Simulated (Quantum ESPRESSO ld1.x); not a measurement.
The numbers below are computed, except where a source is named.
Species: Ra IV. Configuration: [Xe] 4f14 5d10 6s1 6p5 5f1 (not the ground configuration). Level of theory: scalar-relativistic Kohn-Sham, relativistic LDA (MacDonald-Vosko exchange, VWN5 correlation), spin-unpolarised, spherical densities, point nucleus (ld1.x of Quantum ESPRESSO 7.5).

Normalised radial functions P(r) = r R(r), r in bohr:

```
   r/bohr * 5s, o 5p, + 6s (the largest magnitude, 1.37, reaches the edge; | marks zero, & curves that meet)
 0.001454                             o+ *
 0.001987                             o + *
 0.002736                             o + *
 0.003738                             |o+  *
 0.005106                             |o+  *
 0.006976                             | &  *
  0.00953                             | +o*
  0.01302                             |+* o
  0.01779                            *+     o
   0.0243                         * + |      o
   0.0332                     *    +  |      o
  0.04571                      *   +  |    o
  0.06245                           *+o
  0.08532                      o      |  +  *
   0.1166                   o         |    +     *
   0.1592                        o    | +  *
   0.2175                   *    +    |       o
   0.2972             *         +     |              o
    0.406                             |*+ o
   0.5547             o               |         +            *
   0.7639   o                         |    +                     *
    1.044          o        +         |              *
    1.426           +         o       |   *
    1.948              +            o |*
    2.661                      +      &
    3.635                           + &
    4.966                             &
    6.785                             &
    9.269                             &
```

5s: eigenvalue -266.75 eV, 4 radial nodes at r = 0.0167, 0.0682, 0.177, 0.403 bohr, <r> = 0.732 bohr, 90 % of the charge inside 1.04 bohr. 5p: eigenvalue -184.43 eV, 3 radial nodes at r = 0.0635, 0.182, 0.435 bohr, <r> = 0.826 bohr, 90 % of the charge inside 1.18 bohr. 6s: eigenvalue -59.179 eV, 5 radial nodes at r = 0.0167, 0.0680, 0.175, 0.388, 0.858 bohr, <r> = 1.64 bohr, 90 % of the charge inside 2.33 bohr.

Timing: the calculation behind this took 1.2 s of wall time on one thread (processor not recorded).
